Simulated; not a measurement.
Fractional charge and spin in the 6s shell of francium: the spin-up occupation runs from 0 to 1 and the spin-down occupation from 0 to 1; the fullest corner is Fr2+, [Xe] 4f14 5d10 6p(up 2.5, down 2.5) 6s(up 1, down 1). Method: scalar-relativistic Kohn-Sham, PBE, spin-polarised, spherical densities, point nucleus; computed with a radial shooting solver on a logarithmic mesh with Libxc functionals. Energy (eV) minus the two flat planes that join the four corners (they meet along the diagonal where the two added fractions sum to one electron); zero is where a piecewise linear energy would lie.

| down \ up | 0 | 0.5 | 1 |
|---|---|---|---|
| 0 | 0.000 | -1.488 | 0.000 |
| 0.5 | -1.488 | 0.216 | -1.417 |
| 1 | 0.000 | -1.417 | 0.000 |

Corners above the fullest one (they belong to Fr3+ and the next ion): (up 1, down 0) 49.473 eV, (up 0, down 1) 49.473 eV, (up 0, down 0) 111.44 eV. With half an added electron in each spin the energy lies 0.216 eV from the planes, and with half an added electron in spin up alone -1.488 eV. The planes are only a guide here: the flat-plane condition holds for ground states with one frontier orbital, while this shell lies below other occupied shells, so the corners above the fullest one are inner-hole states and not the ground states of those ions.

Cost: 6 timed runs behind this took 0.33 to 0.35 s of wall time each (median 0.35 s), on one thread (processor not recorded).
